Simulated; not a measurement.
`NB(Cl)CO` + `BO` → `BOB(N)Cl` + CH₃OH  (ligand exchange at a B–C bond)

Gas-phase electronic energies from the program, PBE0-D4/def2-TZVP geometries. CBS: MP2 limit from def2 TZ/QZ plus the TZ coupled-cluster correction, frozen cores. This one scheme is used for every species. DFT in def2-TZVPP. B3LYP here is the variant with VWN-RPA as its local correlation; programs differ in this. One conformer a species, not always the lowest.

```json
{"level": "PBE-D4", "ΔE (kJ/mol)": "-77.5", "difference from CCSD(T)/CBS": "9.7"}
{"level": "r2SCAN-D4", "ΔE (kJ/mol)": "-87.0", "difference from CCSD(T)/CBS": "0.2"}
{"level": "PBE0-D4", "ΔE (kJ/mol)": "-83.1", "difference from CCSD(T)/CBS": "4.1"}
{"level": "B3LYP-D4", "ΔE (kJ/mol)": "-89.8", "difference from CCSD(T)/CBS": "-2.6"}
{"level": "ωB97X-V", "ΔE (kJ/mol)": "-85.8", "difference from CCSD(T)/CBS": "1.4"}
{"level": "ωB97M-V", "ΔE (kJ/mol)": "-85.4", "difference from CCSD(T)/CBS": "1.8"}
{"level": "B2PLYP", "ΔE (kJ/mol)": "-90.0", "difference from CCSD(T)/CBS": "-2.8"}
{"level": "PBE", "ΔE (kJ/mol)": "-78.1", "difference from CCSD(T)/CBS": "9.1"}
{"level": "r2SCAN", "ΔE (kJ/mol)": "-87.3", "difference from CCSD(T)/CBS": "-0.1"}
{"level": "PBE0", "ΔE (kJ/mol)": "-83.6", "difference from CCSD(T)/CBS": "3.6"}
{"level": "B3LYP", "ΔE (kJ/mol)": "-90.6", "difference from CCSD(T)/CBS": "-3.4"}
{"level": "HF/def2-TZVPP", "ΔE (kJ/mol)": "-109.0", "difference from CCSD(T)/CBS": "-21.8"}
{"level": "MP2/def2-TZVPP", "ΔE (kJ/mol)": "-87.0", "difference from CCSD(T)/CBS": "0.2"}
{"level": "SCS-MP2/def2-TZVPP", "ΔE (kJ/mol)": "-90.0", "difference from CCSD(T)/CBS": "-2.8"}
{"level": "CCSD/def2-TZVPP", "ΔE (kJ/mol)": "-89.1", "difference from CCSD(T)/CBS": "-1.9"}
{"level": "CCSD(T)/def2-TZVPP", "ΔE (kJ/mol)": "-86.4", "difference from CCSD(T)/CBS": "0.8"}
{"level": "HF/def2-QZVPP", "ΔE (kJ/mol)": "-110.4", "difference from CCSD(T)/CBS": "-23.2"}
{"level": "MP2/def2-QZVPP", "ΔE (kJ/mol)": "-87.9", "difference from CCSD(T)/CBS": "-0.7"}
{"level": "SCS-MP2/def2-QZVPP", "ΔE (kJ/mol)": "-90.9", "difference from CCSD(T)/CBS": "-3.7"}
{"level": "HF/CBS(def2)", "ΔE (kJ/mol)": "-110.6", "difference from CCSD(T)/CBS": "-23.4"}
{"level": "MP2/CBS(def2)", "ΔE (kJ/mol)": "-87.8", "difference from CCSD(T)/CBS": "-0.6"}
{"level": "CCSD/CBS(def2)", "ΔE (kJ/mol)": "-90.0", "difference from CCSD(T)/CBS": "-2.8"}
{"level": "CCSD(T)/CBS", "ΔE (kJ/mol)": "-87.2", "difference from CCSD(T)/CBS": "0"}
```

Largest T1 diagnostic among the species: 0.014.

From PBE to PBE0 (25 % exact exchange), in def2-TZVPP and without D4, ΔE moves by −5.5 kJ/mol. In def2-TZVPP, CCSD(T) changes the Hartree–Fock value by +22.6 kJ/mol (the triples alone add +2.7 kJ/mol) and MP2 changes it by +22.1 kJ/mol.

CCSD(T)/CBS has its own doubt, a few kJ/mol and more with outer-core shells, so smaller differences from it don't rank the levels.

Wall-clock times of runs on species here (5 to 10 atoms): PBE-D4/def2-TZVPP single point (4 runs), 0.75 to 3.1 s each on 2 threads; B3LYP-D4/def2-TZVPP single point (4 runs), 0.85 to 5.5 s each on 2 threads; B97M-V/def2-TZVPP single point (3 runs), 2.5 to 11 s each on 2 threads; wB97M-V/def2-TZVPP single point (4 runs), 2.7 to 14 s each on 2 threads; MP2/def2-QZVPP single point, 24 s on 2 threads; CCSD(T)/def2-QZVPP single point (3 runs), 23 to 87 s each on 2 threads, plus one NVIDIA H100 GPU for one of the runs. They ran on AMD EPYC 7R13 or Arm Neoverse V2 (where recorded). Some hosts and some GPUs were shared with other jobs. The program was a development build.
